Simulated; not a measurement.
(Et2Al-mu-PSiH3)2 (C8H32Al2P2Si4). The state is a singlet with charge 0. Geometry PBE-D4/def2-SVP; atoms count from 1.

Cartesian coordinates in Å:
```
Al 1.2003 -0.5773 1.4200
C 1.6624 0.7626 2.8075
C 1.2008 2.2093 2.5719
C 1.8472 -2.4569 1.4343
C 3.3768 -2.5924 1.3535
P 1.5405 0.3515 -0.8499
Si 2.5024 -1.1072 -2.2721
Si 2.6883 2.2665 -1.1562
Al -0.8712 0.5346 -1.3023
C -1.3994 -0.7205 -2.7492
C -2.9041 -1.0302 -2.8138
C -1.4559 2.4238 -1.1187
C -2.9821 2.6071 -1.0767
P -1.2085 -0.5564 0.8886
Si -2.5696 0.4743 2.3568
Si -1.9741 -2.6711 0.7635
H 1.2522 0.3814 3.7721
H 2.7693 0.7300 2.9373
H 0.0979 2.2830 2.4572
H 1.6391 2.6377 1.6448
H 1.4830 2.8930 3.4017
H 1.4671 -2.9373 2.3654
H 1.3680 -3.0203 0.6022
H 3.7835 -2.1456 0.4203
H 3.7184 -3.6505 1.3741
H 3.8840 -2.0755 2.1959
H 3.9890 -1.1689 -2.0488
H 1.8980 -2.4597 -2.0239
H 2.2420 -0.6889 -3.6932
H 1.8207 3.4244 -0.7503
H 3.0492 2.3988 -2.6135
H 3.9513 2.2679 -0.3381
H -0.8211 -1.6649 -2.6288
H -1.0519 -0.2924 -3.7178
H -3.1616 -1.7520 -3.6196
H -3.5082 -0.1165 -2.9967
H -3.2785 -1.4682 -1.8632
H -0.9897 2.8516 -0.2023
H -1.0218 3.0087 -1.9623
H -3.2861 3.6670 -0.9324
H -3.4666 2.2593 -2.0136
H -3.4488 2.0288 -0.2496
H -4.0055 0.1891 2.0085
H -2.3149 1.9525 2.2859
H -2.2998 -0.0127 3.7548
H -1.6879 -3.4171 2.0381
H -3.4584 -2.6791 0.5184
H -1.2660 -3.3413 -0.3795
```

Single mean-field runs in def2-TZVP are fitted with def2-universal-jkfit.

(1) Estimate the Mulliken populations of the heavy atoms from the PBE0/def2-TZVP orbitals of the program.

(2) And the Mayer bond orders between heavy atoms (over 0.3)?

Answers

(1) 
```tsv
atom	charge (e)
Al1	0.30
C2	-0.34
C3	-0.34
C4	-0.34
C5	-0.37
P6	-0.19
Si7	0.03
Si8	0.03
Al9	0.28
C10	-0.34
C11	-0.36
C12	-0.33
C13	-0.37
P14	-0.18
Si15	0.02
Si16	0.03
```
Mulliken values depend strongly on the basis.

(2) Al1–C2 1.03 (1.98 Å); Al1–C4 1.02 (1.99 Å); Al1–P6 0.60 (2.48 Å); Al1–P14 0.63 (2.47 Å); C2–C3 0.98 (1.54 Å); C4–C5 0.99 (1.54 Å); P6–Si7 1.01 (2.25 Å); P6–Si8 1.01 (2.25 Å); P6–Al9 0.64 (2.46 Å); Al9–C10 1.02 (1.99 Å); Al9–C12 1.03 (1.99 Å); Al9–P14 0.61 (2.47 Å); C10–C11 0.98 (1.54 Å); C12–C13 0.98 (1.54 Å); P14–Si15 1.01 (2.25 Å); P14–Si16 1.01 (2.25 Å).
